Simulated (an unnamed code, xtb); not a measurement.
One start, two levels: H8O3Si3 (intended: SMILES O[SiH](O)[Si@H](O)[SiH3]), positions of Si2 and O5 exchanged.

```xyz
14

O      1.8562    -0.4149     1.5692
Si    -2.0827    -0.5018    -0.9573
O     -0.2070    -2.3065     1.7408
Si    -0.8382     0.2952    -0.0849
O      0.6101    -1.2135     0.7000
Si     0.2404     1.6993    -1.4432
H      2.3357     0.1180     0.8859
H      1.1944    -1.9553    -0.4271
H     -0.5597    -1.7403     2.4727
H     -1.4221     1.0460     1.0365
H     -2.5602    -1.0390    -0.2762
H      1.3093     2.3745    -0.6925
H      0.8277     0.9409    -2.5574
H     -0.7040     2.6973    -1.9667
```
Charge 0, spin multiplicity 1.

With GFN2-xTB as run in xtb 6.7.1 the first stationary point (minimum of the loosely bound pieces) lies 668.0 kcal/mol below the start; it ends as a complex of H6OSi3 + H2O2 (closest contact O3···H8 1.6 Å), SMILES O/[SiH]=[SiH]/[SiH3].OO; point group C1.

Problem. What does B3LYP (VWN5)/def2-TZVP, restricted in the unnamed code give from the same start?

Solution. A different structure: the first stationary point (minimum) lies 416.9 kcal/mol below the start; it ends as an isomer of the intended structure (bonds counted against the intended structure, before the exchange of positions: lost O1–Si2, Si2–H8, O5–H11; formed O1–O5, Si2–H11, O3–H8); point group C1.
Bonds (Å): O1–O5 1.466, O1–H7 0.969, Si2–O3 2.070, Si2–Si4 2.452, Si2–H11 1.525, O3–H8 0.992, O3–H9 0.966, Si4–O5 1.733, Si4–Si6 2.360, Si4–H10 1.493, Si6–H12 1.486, Si6–H13 1.485, Si6–H14 1.486; angles (°): O5–O1–H7 100.2, O3–Si2–Si4 85.5, O3–Si2–H11 89.2, Si4–Si2–H11 90.7, Si2–O3–H8 104.1, Si2–O3–H9 112.3, H8–O3–H9 107.5, Si2–Si4–O5 92.8, Si2–Si4–Si6 119.4, Si2–Si4–H10 119.3, O5–Si4–Si6 110.7, O5–Si4–H10 104.9, Si6–Si4–H10 107.4, O1–O5–Si4 114.0 (the first ones only). GFN2-xTB: Distances between the pieces and their soft modes are only loosely converged.
B3LYP (VWN5): Another start of this set ends 152.5 kcal/mol lower at this level (the intended structure, SMILES O[SiH](O)[Si@H](O)[SiH3]; C1). Bonds are judged by distance (1.2 times the sum of covalent radii, 1.32 for bridging hydrogen, 1.5 where pieces are held stiffly; atoms across a flat four-ring of two O, N, S or halogen bridges, and doubly bridged s-block atoms, are not joined).
